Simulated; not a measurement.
Isomers of C12H16F6MnO6 (sextet), relaxed with PBE-D4/def2-SVP; total energies from the program at B2PLYP/def2-TZVP.

```tsv
isomer	description	energy (Eh)
A	trans-Mn(MeOH)2(tfac)2 (C₁₂H₁₆F₆MnO₆)	-2667.88553
B	cis-Mn(MeOH)2(tfac)2 (C12H16F6MnO6)	-2667.88792
```

Correlated methods freeze 29 core orbitals; core or outer-core shells of Mn are correlated, in sets that lack core-valence functions. Single mean-field runs in def2-TZVP are fitted with def2-universal-jkfit.

Question: Work out the relative energies (1 Eh = 2625.5 kJ/mol) and the Boltzmann populations at 500 K from electronic energies alone (R = 8.314 J/mol/K).

Answer: ΔE: A 6.3, B 0.0 kJ/mol. RT = 4.16 kJ/mol. Factors exp(−ΔE/RT): A 0.22, B 1; sum 1.220. Populations: A 18.0 %, B 82.0 %. Zero-point energy, vibrational entropy and symmetry numbers are left out and can shift these; an error of 4 kJ/mol changes a ratio by a factor of 2.6. Over the other density-functional and correlated levels in def2 sets, the gap between B and A ranges from 2 to 6 kJ/mol.

Time and hardware: of two timed runs behind this (inputs of 41 atoms), the shorter needed 20 s of wall time and the longer 27 s, on one NVIDIA H100 GPU, with 4 threads of AMD EPYC 7R13. The hosts and some GPUs were shared, so the times are rough. The program was a development build.
